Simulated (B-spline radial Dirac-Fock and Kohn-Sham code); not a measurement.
## Dipole and non-dipole photoemission parameters of Np⁶⁺ 4s

System: neptunium as Np⁶⁺ in the configuration [Rn] 5f1; threshold 1562.0 eV (orbital energy of the model). Model: Dirac-Hartree-Slater photoionisation with a Latter tail; cross sections with all multipoles, angular parameters from the dipole term and its interference with E2. Program: a B-spline atomic structure program.

```tsv
hν (eV)	σ (kb)	β	γ
1930	19.8	1.532	0.995
2000	19.0	1.548	0.988
2340	15.8	1.610	0.945
3270	10.1	1.699	0.782
3710	8.46	1.724	0.704
4100	7.29	1.741	0.636
5060	5.21	1.769	0.475
6360	3.58	1.792	0.293
6430	3.52	1.793	0.284
8047.8	2.43	1.813	0.111
8690	2.13	1.819	0.055
9251.7	1.90	1.823	0.011
10500	?	?	?
10900	1.41	1.833	-0.087
12000	1.18	1.838	-0.133
12100	1.16	1.838	-0.137
```

Q: Give the values at 10500 eV.

A: σ = 1.51 kb, β = 1.831, γ = -0.067. For an s subshell δ is negligible.

Values without a named source are computed, but for edge energies of neutral atoms, which are taken from tables.
